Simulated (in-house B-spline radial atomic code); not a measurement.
Configurations of Np⁴⁺, with energies counted from [Rn] (5f5/2)3. Computed with a B-spline radial code for spherical atoms: Dirac-Hartree-Fock, average of each configuration as written, Fermi nucleus of rms radius 5.74355 fm. Energies include first-order Breit, QED and recoil terms.

Occupations are held fixed; configurations that lie above the ionisation limit could autoionise.

| configuration | E - E(ref) (eV) | highest orbital | its <r> (bohr) |
| --- | --- | --- | --- |
| [Rn] (5f7/2)3 | 3.0584 | 5f7/2 | 1.269 |
| [Rn] (5f5/2)1 (5f7/2)1 8s1 | 28.892 | 8s1/2 | 5.285 |
| [Rn] (5f7/2)2 (9g7/2)1 | 45.091 | 9g7/2 | 21.86 |
| [Xe] 4f14 5d10 (5f7/2)3 6s2 (6p1/2)2 (6p3/2)3 (9g7/2)1 | 60.823 | 9g7/2 | 21.89 |
| [Xe] 4f14 (5d3/2)3 (5d5/2)6 (5f5/2)3 6s2 6p6 (7d5/2)1 | 141.65 | 7d5/2 | 4.717 |

Problem. Order these further configurations by energy, lowest first.
A. [Xe] 4f14 5d10 (5f5/2)1 (5f7/2)2 6s2 (6p1/2)1 (6p3/2)4 (9p3/2)1
B. [Rn] (5f7/2)2 (7d3/2)1
C. [Xe] 4f14 (5d3/2)4 (5d5/2)5 (5f5/2)3 6s2 6p6 (9d3/2)1
D. [Rn] (5f5/2)2 (8d5/2)1
E. [Xe] 4f14 (5d3/2)3 (5d5/2)6 (5f5/2)2 (5f7/2)1 6s2 6p6 (9p3/2)1

Solution. B (29.207 eV), D (34.544 eV), A (64.569 eV), C (140.07 eV), E (151.09 eV).

Problem. How far above the reference does [Xe] 4f14 (5d3/2)4 (5d5/2)5 (5f5/2)2 (5f7/2)1 6s2 6p6 (8p3/2)1 lie?

Solution. 135.32 eV; its least bound orbital is 8p3/2 with <r> = 6.173 bohr.

Run times: 12 timed runs behind this needed 1.3 to 3.2 s of wall time each (median 1.6 s), on one thread (processor not recorded).
